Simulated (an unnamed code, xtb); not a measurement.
PBE against B3LYP (VWN5) for SbCl5 (SMILES [Cl][Sb]([Cl])([Cl])([Cl])[Cl]), multiplicity 1. Each level is taken at its own relaxed geometries (xtb for GFN2-xTB; the unnamed code for the rest; where no basis is named, def2-TZVP with def2 ECPs; DFT functionals carry a dispersion term only where D3 is named).

The structure compared is the lowest at B3LYP (VWN5) among those that both levels reach and that pass the checks made (modes over 15 cm⁻¹, clear bonding, no singlet with degenerate open orbitals and, where defined, T1 under 0.022 for singlets or 0.03 for open shells and <S²> within 0.1 of the pure value). Its geometry at PBE:

```xyz
6

Sb     0.0000    -0.0002    -0.0001
Cl     1.9265    -0.1710    -1.3129
Cl     1.1927    -0.8637     1.8619
Cl    -1.1924     0.8627    -1.8626
Cl    -1.4942    -1.7934     0.1258
Cl    -0.4326     1.9655     1.1879
```
Charge 0, spin multiplicity 1.

| quantity | GFN2-xTB | PBE | B3LYP (VWN5) |
|---|---|---|---|
| mean Cl–Sb bond (Å) | 2.367 | 2.352 | ? |
| highest mode (cm⁻¹) | 305 | 366 | ? |
| harmonic zero-point energy (kcal/mol) | 3.10 | 3.74 | ? |

### Question
Estimate the withheld B3LYP (VWN5) values from the levels shown.

### Answer

- mean Cl–Sb bond (Å), B3LYP (VWN5): 2.350
- highest mode (cm⁻¹), B3LYP (VWN5): 373
- harmonic zero-point energy (kcal/mol), B3LYP (VWN5): 3.82

PBE − B3LYP (VWN5): mean Cl–Sb bond (Å) +0.002; highest mode (cm⁻¹) -7; harmonic zero-point energy (kcal/mol) -0.08.

The ab initio and DFT runs are restricted. Only some starts were tried; other isomers or loose complexes may lie lower. Modes are matched by rank, not by symmetry. 

B3LYP (VWN5) is itself an approximate functional, so these are differences between two approximations. Differences are taken before rounding.
Bonds are judged by distance (1.2 times the sum of covalent radii, 1.32 for bridging hydrogen, 1.5 where pieces are held stiffly; atoms across a flat four-ring of two O, N, S or halogen bridges, and doubly bridged s-block atoms, are not joined).
